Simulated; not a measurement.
The numbers below are computed, except where a source is named.
Species: Bh IV. Configuration: [Rn] 5f14 6d3 7p1 (not the ground configuration).

Code: a radial shooting solver on a logarithmic mesh with Libxc functionals. Model: Dirac Kohn-Sham, PBE, spin-unpolarised, spherical densities, finite nucleus; open shells fill j = l - 1/2 first; Fermi nuclear charge, rms radius 5.97 fm (estimated from 0.836 A^(1/3) + 0.57 fm).

Energy parts (eV):
part                       energy
total                 -1137178.52
kinetic                1547249.40
electron-nucleus      -3075842.39
Hartree                 408821.58
exchange-correlation    -17407.11

Orbitals (lengths in bohr, moments of r in powers of bohr; r(max) is where P^2 peaks):
orbital,occ.,eigenvalue (eV),r(max),<r^4>,small-component weight
1s1/2,2,-169278.1,0.005945,8.338e-08,1.83e-01
2s1/2,2,-33664.23,0.03779,0.00001033,4.47e-02
2p1/2,2,-32724.06,0.02538,5.528e-06,4.52e-02
2p3/2,4,-24333.63,0.03652,0.00001446,3.52e-02
3s1/2,2,-8917.842,0.1081,0.0003693,1.56e-02
3p1/2,2,-8465.715,0.09875,0.0003015,1.57e-02
3p3/2,4,-6458.581,0.1204,0.0006033,1.27e-02
3d3/2,4,-5749.587,0.09142,0.0003669,1.26e-02
3d5/2,6,-5387.282,0.09685,0.0004401,1.20e-02
4s1/2,2,-2495.911,0.2393,0.007020,6.00e-03
4p1/2,2,-2278.606,0.2338,0.006841,5.92e-03
4p3/2,4,-1717.565,0.2739,0.01249,4.79e-03
4d3/2,4,-1377.685,0.2601,0.01207,4.56e-03
4d5/2,6,-1282.813,0.2707,0.01403,4.32e-03
4f5/2,6,-835.5397,0.2230,0.01203,3.97e-03
4f7/2,8,-808.1930,0.2275,0.01291,3.87e-03
5s1/2,2,-634.7396,0.4805,0.1067,2.20e-03
5p1/2,2,-540.5297,0.4868,0.1190,2.09e-03
5p3/2,4,-386.3751,0.5641,0.2191,1.64e-03
5d3/2,4,-248.8977,0.5883,0.3088,1.40e-03
5d5/2,6,-226.5657,0.6112,0.3649,1.31e-03
5f5/2,6,-69.0909,0.6804,1.114,8.58e-04
5f7/2,8,-64.9944,0.6945,1.249,8.20e-04
6s1/2,2,-127.8042,0.9781,2.169,5.90e-04
6p1/2,2,-96.5934,1.039,3.089,5.00e-04
6p3/2,4,-68.4624,1.241,6.650,3.42e-04
6d3/2,3,-33.9242,1.540,22.44,1.89e-04
6d5/2,0,-31.6934,1.623,27.63,1.70e-04
7p1/2,1,-25.0416,2.550,110.7,8.67e-05
7p3/2,0,-20.7717,3.035,205.5,6.61e-05

The highest occupied level is 7p1/2 at -25.042 eV. The configuration is held as typed, so some empty levels lie below it. Summed over all electrons, <r^2> = 56.07 bohr^2, which gives a Langevin (diamagnetic) susceptibility term of -44.4 x 10^-6 cm^3/mol. The density falls to 0.001 e/bohr^3 at r = 3.99 bohr.

Timing: the run behind this took 0.3 s of wall time on one thread (processor not recorded).
